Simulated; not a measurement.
Reaction (substitution at a C–B bond): `BC1C=N1` + H–F → `FC1C=N1` + BH₃

Gas-phase electronic energies from the program, PBE0-D4/def2-TZVP geometries. CBS: MP2 limit from def2 TZ/QZ plus the TZ coupled-cluster correction, frozen cores. This one scheme is used for every species. DFT in def2-TZVPP.

CCSD(T)/CBS gives +0.94 eV.

Task: Another level gave +0.91 eV. Which?
A. HF/def2-TZVPP
B. CAM-B3LYP/def2-TZVPP
C. r2SCAN/def2-TZVPP
D. revPBE-D4/def2-TZVPP

Result: D. revPBE-D4 0.91, HF/def2-TZVPP 0.54, CAM-B3LYP 0.72, r2SCAN 0.84 eV.

Largest T1 diagnostic among the species: 0.013.

The D4 term adds +0.05 eV with B3LYP and +0.02 eV with PBE0; it sums over pairs of atoms, weighted by their polarisabilities, and B3LYP, whose exchange is more repulsive, gets the larger term. Leaving LDA and LC-ωPBE aside and taking each functional with its dispersion term where it has one, the values, not all of them listed here, spread over 0.20 eV, from ωB97X-V to revPBE-D4. LDA lies +0.03 eV from PBE without D4. In def2-TZVPP, CCSD(T) changes the Hartree–Fock value by +0.35 eV (the triples alone add +0.05 eV) and MP2 changes it by +0.46 eV.

B3LYP here is the variant with VWN-RPA as its local correlation; programs differ in this.

CCSD(T)/CBS has its own doubt, a few kJ/mol and more with outer-core shells, so smaller differences from it don't rank the levels.

Wall times of runs on species here (2 to 8 atoms): revPBE-D4/def2-TZVPP single point (4 runs), 0.15 to 1.7 s each; PBE-D4/def2-TZVPP single point (4 runs), 0.2 to 2.1 s each; PBE0-D4/def2-TZVP relaxation (4 runs), 0.76 to 22 s each; PBE0-D4/def2-TZVP vibrational analysis (4 runs), 1.2 to 80 s each. They ran on 2 threads of Arm Neoverse V1 (where recorded). Some hosts were shared with other jobs. The program was a development build.
